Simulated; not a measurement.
Values are calculated unless marked as measured or tabulated.
Task: Excited configurations of Bk LV: one electron is placed in a higher orbital outside [Kr] 4d6. The ground configuration is [Kr] 4d7. Level of theory: Dirac Kohn-Sham, PBE, spin-unpolarised, spherical densities, finite nucleus; open shells are shared between the two j in proportion to 2j + 1; Fermi nuclear charge, rms radius 5.82 fm (estimated from 0.836 A^(1/3) + 0.57 fm) (a radial shooting solver on a logarithmic mesh with Libxc functionals). Excitation = E - E(ground); binding = E(ion) - E, where the ion is the core of charge +55; n* = 55/sqrt(2 binding) in atomic units. These energies are relativistic, and a one-electron ion of charge +55 with no core already has n* below n in this formula (Dirac formula, point nucleus, mean over j: 4f 3.992, 5s 4.928, 5p 4.957, 6s 5.926, 6p 5.955, 6f 5.987). The quantum defect is therefore taken as that value minus n*, so that it holds no relativistic shift of the bare ion. Eigenvalue and <r> are those of j = l + 1/2.

outer orbital  excitation (eV)  binding (eV)     n*  quantum defect  eigenvalue (eV)  <r> (bohr)
4f                      348.09        3000.2  3.704           0.288          -2946.5      0.2678
5s                      961.17        2387.2  4.152           0.776          -2363.0      0.4744
5p                      1152.4        2195.9  4.329           0.628          -2117.9      0.5117
6p                      1904.0        1444.4  5.338           0.617          -1403.0      0.7794
6f                      2096.6        1251.7  5.734           0.253          -1236.8      0.7915

Estimate the row for 6s.

Result: excitation (eV) 1802.1; binding (eV) 1546.2; n* 5.159; quantum defect 0.767; eigenvalue (eV) -1532.8; <r> (bohr) 0.7295. The Delta-SCF ionisation energy is 3348.3 eV (NIST Atomic Spectra Database: 3315 eV, theoretical). Self-interaction in the functional shifts the binding energies and quantum defects, so they are the method's values and not measured ones. Spin polarisation and multiplet splitting are left out, so open shells lie too high by an amount that depends on their filling. Sharing an open shell by 2j + 1 raises it above the true ground level by a part of the spin-orbit splitting, which enters the differences from NIST.

Beside tabulated values, note that spin-unpolarised runs miss the spin-polarisation part of the exchange energy of open shells.

Run times: 8 timed runs behind this took 0.13 to 0.17 s of wall time each (median 0.14 s), on one thread (processor not recorded).
